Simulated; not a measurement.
Reactions of AlH5OSi (`O[SiH2][AlH2]`).

Gas-phase electronic energies from the program, PBE0-D4/def2-TZVP geometries. CBS: MP2 limit from def2 TZ/QZ plus the TZ coupled-cluster correction, frozen cores. This one scheme is used for every species. Functionals use def2-TZVPP. For Ge outer-core shells are correlated without core-valence functions, which leaves a few kJ/mol of doubt a bond. Scalar relativity is left out up to krypton. Each species was taken in one conformer, which may not be the lowest.

```tsv
reaction	ωB97M-V (kcal/mol)	B2PLYP (kcal/mol)	CCSD(T)/CBS(def2) (kcal/mol)
`O[SiH2][AlH2]` + `[SiH3]CS` → `O[SiH2]SC[SiH3]` + `[AlH3]`	-18.3	-16.3	-17.1
`O[SiH2][AlH2]` + `CCSCN` → `NC[S][AlH2]` + `CC[SiH2]O`	-38.1	-37.3	-37.0
`O[SiH2][AlH2]` + `FBS` → `O[SiH2]SBF` + `[AlH3]`	-18.8	-17.2	-17.6
`O[SiH2][AlH2]` + NH₃ → `N[SiH2][AlH2]` + H₂O	9.6	10.4	9.2
`O[SiH2][AlH2]` + `F[SiH2][O][GeH3]` → `O[SiH2]O[SiH2]F` + `[AlH2][GeH3]`	-31.4	-30.7	-31.2
`O[SiH2][AlH2]` → `[AlH3]` + `O[SiH]`	38.9	40.0	42.1
`O[SiH2][AlH2]` + `[NH2][ZnH]` → `O[SiH2][NH][ZnH]` + `[AlH3]`	-25.2	-23.3	-23.8
`O[SiH2][AlH2]` + dimethylamine → `C[N](C)[AlH2]` + silanol	-26.6	-26.6	-25.8
`O[SiH2][AlH2]` + `[NH2][AlH2]` → `O[SiH2][NH][AlH2]` + `[AlH3]`	-20.5	-19.3	-19.3
`O[SiH2][AlH2]` + `[SiH3]N[SiH3]` → `[AlH2][N]([SiH3])[SiH3]` + silanol	-29.0	-28.1	-28.4
```

Largest T1 diagnostic: 0.016, for `O[SiH]`.

Wall-clock times of runs on species here (3 to 14 atoms): PBE0-D4/def2-TZVPP single point (25 runs), 0.2 to 6 s each; PBE0-D4/def2-TZVP vibrational analysis (21 runs), 0.8 s to 5.2 min each. They ran on 2 to 4 threads of various AMD EPYC, Arm Neoverse and Intel Xeon processors (where recorded). Some hosts were shared with other jobs. The program was a development build.
